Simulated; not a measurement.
Results of a calculation; reference values are marked as such.
Ionisation of the astatine ion At+, [Hg] 6p4, to At2+, [Hg] 6p3, under several functionals. Scalar-relativistic Kohn-Sham, spin-polarised, spherical densities, finite nucleus; open shells are filled with parallel spins first (spin-orbit coupling, left out, can overturn this in heavy ions); a radial shooting solver on a logarithmic mesh with Libxc functionals.

SOGGA: E(At+) (hartree) -22852.9882; Exc (hartree) -404.2099; IE (eV) 17.496; -e(HOMO) (eV) 13.608; <r> HOMO (bohr) 2.480; IE error (eV) -0.384
Wu-Cohen GGA: E(At+) (hartree) -22858.1602; Exc (hartree) -409.3606; IE (eV) 17.655; -e(HOMO) (eV) 13.763; <r> HOMO (bohr) 2.472; IE error (eV) -0.225
SCAN: E(At+) (hartree) -22863.0970; Exc (hartree) -412.4278; IE (eV) 17.576; -e(HOMO) (eV) 13.753; <r> HOMO (bohr) 2.480; IE error (eV) -0.304
TASK exchange with Perdew-Wang LDA correlation: E(At+) (hartree) -22860.1118; Exc (hartree) -408.2970; IE (eV) 16.882; -e(HOMO) (eV) 13.669; <r> HOMO (bohr) 2.428; IE error (eV) -0.998
LDA (Slater exchange, Perdew-Wang correlation): E(At+) (hartree) -22847.6273; Exc (hartree) -398.8896; IE (eV) 18.067; -e(HOMO) (eV) 14.067; <r> HOMO (bohr) 2.482; IE error (eV) +0.187
RPBE: E(At+) (hartree) -22860.1914; Exc (hartree) -411.4006; IE (eV) 17.459; -e(HOMO) (eV) 13.556; <r> HOMO (bohr) 2.495; IE error (eV) -0.421
PBEsol: E(At+) (hartree) -22853.6510; Exc (hartree) -404.8758; IE (eV) 17.626; -e(HOMO) (eV) 13.725; <r> HOMO (bohr) 2.479; IE error (eV) -0.254
MS2 meta-GGA: E(At+) (hartree) -22859.0670; Exc (hartree) -409.3663; IE (eV) 17.505; -e(HOMO) (eV) 13.627; <r> HOMO (bohr) 2.487; IE error (eV) -0.375
AM05: E(At+) (hartree) -22848.1483; Exc (hartree) -399.4232; IE (eV) 17.579; -e(HOMO) (eV) 13.677; <r> HOMO (bohr) 2.483; IE error (eV) -0.301

NIST Atomic Spectra Database: 17.88 eV (semi-empirical). Closest: LDA (Slater exchange, Perdew-Wang correlation). The Delta-SCF values span 1.18 eV, the total energies 15.47 hartree. The highest occupied level is 6p. Open shells are spherical and high-spin; term and fine-structure splittings are not resolved. Spin-orbit splitting is averaged out at the scalar-relativistic level.

Cost: 18 timed runs behind this took 0.22 to 0.34 s of wall time each (median 0.26 s), on one thread (processor not recorded).
